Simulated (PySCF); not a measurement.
C8H8O.
Structure used (GFN2-xTB), in Å, numbered top down from 1:
```
atom  x, y, z in Å
C1     0.720   -2.278    1.397
C2     0.795   -1.272    0.746
C3     0.862   -0.105   -0.055
C4     1.695    0.862    0.236
C5     2.520    1.818    0.502
C6    -0.100   -0.013   -1.225
C7    -1.386    0.594   -0.690
C8    -2.323   -0.396   -0.052
O9    -1.608    1.776   -0.748
H10    0.666   -3.150    1.977
H11    3.518    1.844    0.092
H12    2.247    2.635    1.151
H13   -0.279   -1.008   -1.633
H14    0.318    0.644   -1.988
H15   -2.759   -1.022   -0.829
H16   -1.775   -1.040    0.633
H17   -3.120    0.122    0.475
```

Vertical excitations from PySCF (density fitting, frozen core in the response, grid level 2 and gas phase unless stated; continuum runs use non-equilibrium linear response for the excitations) on a GFN2-xTB geometry. Reference run:

```
                              settings    S1, eV (f)    S2, eV (f)    S3, eV (f)    S4, eV (f)    S5, eV (f)    S6, eV (f)  T1, eV (Tamm–Dancoff)  mean α (au)
PBE0/def2-SVPD, full TDDFT, 6 singlets  4.28 (0.013)  5.04 (0.004)  5.39 (0.143)  5.43 (0.023)  5.59 (0.019)  5.85 (0.000)                   3.46        100.8
```

What do these settings give: PW91/6-31++G**, full TDDFT, 12 singlets?

```
                               settings    S1, eV (f)    S2, eV (f)    S3, eV (f)    S4, eV (f)    S5, eV (f)    S6, eV (f)  T1, eV (Tamm–Dancoff)  mean α (au)
PW91/6-31++G**, full TDDFT, 12 singlets  3.79 (0.031)  4.10 (0.001)  4.39 (0.017)  4.67 (0.015)  4.90 (0.003)  5.02 (0.029)                   3.23        103.0
```

S1 moves by -0.49 eV; functional and basis change together, so the shift can't be laid on one. States are counted by energy in each run and needn't keep their character from row to row.

All basis functions are spherical, in the Pople sets too.

Which orbital pairs make up S1 in each run, and how does it sit against the orbital gap?

```csv
settings,S1 configurations (weight),S1 (eV),orbital gap (eV),S1 − gap (eV)
"PBE0/def2-SVPD, full TDDFT, 6 singlets","H→L 0.40, H−1→L 0.22, H→L+1 0.18",4.28,5.81,-1.53
"PW91/6-31++G**, full TDDFT, 12 singlets",H→L 0.91,3.79,3.54,+0.25
```

One conformer stands for the species.

Wall time of the runs with 17 atoms in the input: TDDFT PBE0/def2-SVPD, 26 s; TDDFT PW91/6-31++G**, 33 s. They ran on one thread of AMD EPYC 9R45. This isn't a like-for-like benchmark. The hosts were shared with other jobs, which can slow a run.
